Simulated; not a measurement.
Reaction (ligand exchange at the Si–N bond): `N[SiH](F)/N=C/F` + CH₃OH → `CO[SiH](N)F` + `N=CF`

Isolated molecules relaxed with PBE0-D4/def2-TZVP; ΔE leaves out vibrations. CBS: MP2 limit from def2 TZ/QZ plus the TZ coupled-cluster correction, frozen cores. This one scheme is used for every species. DFT in def2-TZVPP. B3LYP here is the variant with VWN-RPA as its local correlation; programs differ in this. Each species was taken in one conformer, which may not be the lowest.

```
             level  ΔE (kJ/mol)  difference from CCSD(T)/CBS
            B97M-V        -50.1                         -0.5
           ωB97X-V        -48.4                          1.2
          PBE-QIDH        -46.8                          2.8
            revPBE        -41.7                          7.9
             B3LYP        -48.2                          1.4
      MP2/def2-SVP        -47.7                          1.9
   CCSD/def2-TZVPP        -52.0                         -2.4
CCSD(T)/def2-TZVPP        -50.9                         -1.3
    MP2/def2-QZVPP        -47.4                          2.2
SCS-MP2/def2-QZVPP        -49.7                         -0.1
       CCSD(T)/CBS        -49.6                            0
```

Largest T1 diagnostic among the species: 0.013.

In def2-TZVPP, CCSD(T) changes the Hartree–Fock value by +3.1 kJ/mol (the triples alone add +1.2 kJ/mol) and MP2 changes it by +6.1 kJ/mol. Leaving LDA and LC-ωPBE aside and taking each functional with its dispersion term where it has one, the values, not all of them listed here, spread over 8.9 kJ/mol, from BHLYP-D4 to revPBE-D4. From BLYP to BHLYP (50 % exact exchange), in def2-TZVPP and without D4, ΔE moves by −4.2 kJ/mol.

CCSD(T)/CBS has its own doubt, a few kJ/mol and more with outer-core shells, so smaller differences from it don't rank the levels.

Wall times of runs on species here (5 to 11 atoms): LC-wPBE/def2-TZVPP single point (2 runs), 0.8 to 1.4 s each on 2 to 4 threads; BHLYP-D4/def2-TZVPP single point (4 runs), 0.75 to 1.6 s each on 2 to 4 threads; MP2/def2-QZVPP single point (2 runs), 12 to 16 s each on 4 threads; CCSD(T)/def2-QZVPP single point (2 runs), 87 s to 5.7 min each on 2 threads. They ran on Arm Neoverse V2 or Intel Xeon 6975P-C (where recorded). Some hosts were shared with other jobs. The program was a development build.
